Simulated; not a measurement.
Reactions of C2H2ClFSi, SMILES `C#C[SiH](F)Cl`.

Computed with an electronic-structure code on PBE0-D4/def2-TZVP structures; ΔE is electronic, products minus reactants. CBS: MP2 limit from def2 TZ/QZ plus the TZ coupled-cluster correction, frozen cores. This one scheme is used for every species. Functionals use def2-TZVPP. def2 core potentials past Kr. For Ge, I outer-core shells are correlated without core-valence functions, which leaves a few kJ/mol of doubt a bond. Scalar relativity is left out up to krypton. Each species was taken in one conformer, which may not be the lowest.

| reaction | CCSD(T)/CBS(def2) (kcal/mol) |
| --- | --- |
| `C#C[SiH](F)Cl` + `F[Si](Cl)(Cl)I` → `F[SiH](Cl)I` + `C#C[Si](F)(Cl)Cl` | ? |
| `C#C[SiH](F)Cl` + `[SiH3]S` → `C#C[SiH2]S` + `F[SiH2]Cl` | 0.8 |
| `C#C[SiH](F)Cl` + `C=[CH][Al]([F])[SiH3]` → `C#C[SiH]([SiH3])Cl` + `C=[CH][Al]([F])[F]` | ? |
| `C#C[SiH](F)Cl` + `O[SiH](O)[SiH2]Cl` → `C#C[Si](F)(Cl)Cl` + `O[SiH](O)[SiH3]` | -2.2 |
| `C#C[SiH](F)Cl` + `CC(F)I` → `C#C[SiH](F)F` + `CC(Cl)I` | -15.6 |
| `C#C[SiH](F)Cl` + `C[SiH2][GeH2][F]` → `C[SiH2][SiH](F)Cl` + `C#[C][GeH2][F]` | 9.4 |
| `C#C[SiH](F)Cl` + `[SiH3]O[SiH2][SiH3]` → `F[SiH](Cl)[SiH2][SiH3]` + `C#CO[SiH3]` | 55.8 |
| `C#C[SiH](F)Cl` + `C[SiH2]C[SiH2]Cl` → `C#C[SiH](C)Cl` + `F[SiH2]C[SiH2]Cl` | -0.6 |
| `C#C[SiH](F)Cl` + `F[CH2][Zn][F]` → `C#C[SiH](F)CF` + `[F][Zn][Cl]` | -8.4 |
| `C#C[SiH](F)Cl` + GeH₄ → `F[SiH](Cl)[GeH3]` + acetylene | ? |

Q: Fill in the missing values. (Estimate.)

A: Computed: `C#C[SiH](F)Cl` + `F[Si](Cl)(Cl)I` → `F[SiH](Cl)I` + `C#C[Si](F)(Cl)Cl`: -1.2 kcal/mol; `C#C[SiH](F)Cl` + `C=[CH][Al]([F])[SiH3]` → `C#C[SiH]([SiH3])Cl` + `C=[CH][Al]([F])[F]`: -9.4 kcal/mol; `C#C[SiH](F)Cl` + GeH₄ → `F[SiH](Cl)[GeH3]` + acetylene: +7.4 kcal/mol.

Largest T1 diagnostic: 0.016, for `[F][Zn][Cl]`.

Wall times of runs on species here (3 to 14 atoms): PBE0-D4/def2-TZVPP single point (30 runs), 0.4 to 6 s each on 2 to 4 threads, plus one NVIDIA H100 GPU for one of the runs; PBE0-D4/def2-TZVP vibrational analysis (24 runs), 6 s to 2.7 min each on 2 to 4 threads, plus one NVIDIA H100 GPU for one of the runs. They ran on various AMD EPYC, Arm Neoverse and Intel Xeon processors (where recorded). Some hosts and some GPUs were shared, so the times are rough. The program was a development build.
